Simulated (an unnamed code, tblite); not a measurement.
Forces on the cluster B8C2 at its PBE0-D4/def2-SVP geometry. Charge 0, multiplicity 1.

The xTB rows come from tblite. The restricted singlet is unstable towards broken spin symmetry in Hartree–Fock (as tested in another run); at PBE-D4/def2-TZVP this wasn't settled. Another isomer (singlet) lies 1.14 eV lower at PBE0-D4/def2-TZVP; other spin states weren't run for this one.

GFN1-xTB (tblite), largest force 2.01 eV/Å:

```xyz
10
positions Å, forces eV/Å
B     0.463    0.522    0.104   -1.591   -1.016   -0.680
B    -1.881   -2.279   -0.359   -1.041   -0.353   -0.572
B    -1.684   -0.816   -0.826    0.262    0.974   -0.210
B    -0.114    1.886   -0.851   -0.447    0.278   -0.420
B     1.196    2.099   -0.037    0.133    0.482   -0.104
B    -1.044    0.671   -0.992   -0.049   -0.240    0.057
B     1.935    1.080    0.889    0.244    0.010    0.162
B     1.495   -0.402    1.193    1.248   -0.173    0.930
C    -0.727   -1.727    0.207    1.567    0.917    0.697
C     0.362   -1.034    0.672   -0.326   -0.878    0.140
```

GFN2-xTB (tblite), largest force 1.14 eV/Å:

```
B -0.355 0.200 -0.327
B -0.121 0.651 -0.354
B -0.084 0.175 -0.119
B 0.164 -0.595 0.358
B -0.209 -0.634 0.117
B 0.235 -0.194 0.233
B -0.624 -0.097 -0.391
B 0.835 0.724 0.278
C 0.748 0.367 0.361
C -0.589 -0.598 -0.156
```

PBE-D4/def2-TZVP (unnamed code), largest force 0.60 eV/Å:

```
B 0.090 0.156 -0.002
B -0.194 -0.015 -0.131
B 0.044 0.344 -0.101
B 0.021 -0.114 0.063
B -0.068 -0.144 0.014
B -0.068 -0.163 0.011
B -0.177 -0.132 -0.069
B 0.217 0.327 0.014
C 0.509 0.126 0.296
C -0.374 -0.385 -0.095
```

Wall-clock times with 10 atoms in the input: PBE-D4/def2-TZVP single point in the unnamed code, 4.6 s on 4 threads, on Arm Neoverse V1. The hosts were shared with other jobs. The unnamed code was a development build.
